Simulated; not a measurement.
Reactions of AlFH$_{2}$, SMILES `[F][AlH2]`.

Program: an electronic-structure code. Geometries: PBE0-D4/def2-TZVP. ΔE: electronic, gas phase. CBS: MP2 limit from def2 TZ/QZ plus the TZ coupled-cluster correction, frozen cores. This one scheme is used for every species. Double bonds are as drawn, so ΔE can hold a change between cis and trans. DFT in def2-TZVPP. No spin–orbit coupling; open shells (•) take unrestricted orbitals. def2 core potentials past Kr. For Br, Sn outer-core shells are correlated without core-valence functions, which leaves a few kJ/mol of doubt a bond. Scalar relativity is left out up to krypton. One conformer a species, not always the lowest. Close contacts that the SMILES don't draw, and that count in the energies: Al···N 2.15 Å in `NC(F)[B](F)[AlH2]`; Cl···Al 2.60 Å in `O[B]([AlH2])CCl`.

| reaction | CCSD(T)/CBS(def2) (kJ/mol) |
| --- | --- |
| `[F][AlH2]` + `CB(F)C(N)F` → `NC(F)[B](F)[AlH2]` + `CF` | ? |
| `[F][AlH2]` + `C/C=C(\O)C=O` → `O=[CH][AlH][F]` + `C/C=C/O` | 23 |
| `[F][AlH2]` + `CC(C)[NH][Sn]([Cl])([Cl])[Cl]` → `CC(C)[NH][AlH2]` + `[F][Sn]([Cl])([Cl])[Cl]` | 69 |
| `[F][AlH2]` + `F[C](F)F`• → `[F][AlH]`• + `FC(F)F` | ? |
| `[F][AlH2]` + `O[SiH](Br)[O][AlH2]` → `[F][AlH][Br]` + `O[SiH2][O][AlH2]` | ? |
| `[F][AlH2]` + `BS[SiH2][SiH2]C` → `C[SiH2][AlH][F]` + `BS[SiH3]` | 5 |
| `[F][AlH2]` + `C[SiH2]N` → `C[SiH2][NH][AlH2]` + H–F | 77 |
| `[F][AlH2]` + `OP[SiH3]` → `O[P]([AlH2])[SiH3]` + H–F | 144 |
| `[F][AlH2]` + `OBCCl` → `O[B]([AlH2])CCl` + H–F | 219 |

Task: Fill in the missing values. (Estimate.)

Result: the program gave: `[F][AlH2]` + `CB(F)C(N)F` → `NC(F)[B](F)[AlH2]` + `CF`: +295.3 kJ/mol; `[F][AlH2]` + `F[C](F)F`• → `[F][AlH]`• + `FC(F)F`: -104.3 kJ/mol; `[F][AlH2]` + `O[SiH](Br)[O][AlH2]` → `[F][AlH][Br]` + `O[SiH2][O][AlH2]`: -53.2 kJ/mol.

Largest T1 diagnostic: 0.016, for `[F][AlH]`•.

Wall-clock times of runs on species here (2 to 16 atoms): PBE0-D4/def2-TZVPP single point (26 runs), 0.15 to 6 s each on 2 to 4 threads, plus one NVIDIA H100 GPU for one of the runs; PBE0-D4/def2-TZVP vibrational analysis (20 runs), 1.2 s to 4.3 min each on 2 to 4 threads, plus one NVIDIA H100 GPU for one of the runs. They ran on various AMD EPYC, Arm Neoverse and Intel Xeon processors (where recorded). Some hosts and some GPUs were shared, and the program was a development build.
